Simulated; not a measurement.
Reaction (redistribution): `[GeH3][N]1C=C1` + `O[SiH2][CH2][GeH3]` → `O[SiH2][GeH3]` + `[GeH3][CH2]N1C=C1`

Gas-phase electronic energies from the program, PBE0-D4/def2-TZVP geometries. CBS: MP2 limit from def2 TZ/QZ plus the TZ coupled-cluster correction, frozen cores. DFT in def2-TZVPP. B3LYP here is the variant with VWN-RPA as its local correlation; programs differ in this. For Ge outer-core shells are correlated without core-valence functions, which leaves a few kJ/mol of doubt a bond. Scalar relativity is left out up to krypton. Each species was taken in one conformer, which may not be the lowest.

Question: Is it downhill or uphill in electronic energy at CCSD(T)/CBS, and by how much? (Estimate.)

Answer: Computed: Uphill: ΔE = +12.1 kcal/mol.

Question: What do these levels give: PBE-D4, B3LYP-D4, r2SCAN, B3LYP, HF/def2-TZVPP, MP2/def2-TZVPP, CCSD/def2-TZVPP, CCSD(T)/def2-TZVPP, HF/def2-QZVPP, MP2/def2-QZVPP, MP2/CBS(def2), CCSD/CBS(def2)? (Estimate.)

Answer: the program gave: PBE-D4 8.9, B3LYP-D4 10.9, r2SCAN 11.1, B3LYP 10.4, HF/def2-TZVPP 12.7, MP2/def2-TZVPP 13.8, CCSD/def2-TZVPP 11.9, CCSD(T)/def2-TZVPP 12.1, HF/def2-QZVPP 12.8, MP2/def2-QZVPP 13.8, MP2/CBS(def2) 13.8, CCSD/CBS(def2) 12.0 kcal/mol.

Largest T1 diagnostic among the species: 0.013.

Wall-clock times of runs on species here (9 to 12 atoms): PBE-D4/def2-TZVPP single point (4 runs), 2.8 to 4.9 s each; PBE0-D4/def2-TZVP vibrational analysis (3 runs), 2.4 to 4.9 min each. They ran on 2 to 4 threads of Arm Neoverse V2 or Intel Xeon Platinum 8175M (where recorded). Some hosts were shared, so the times are rough. The program was a development build.
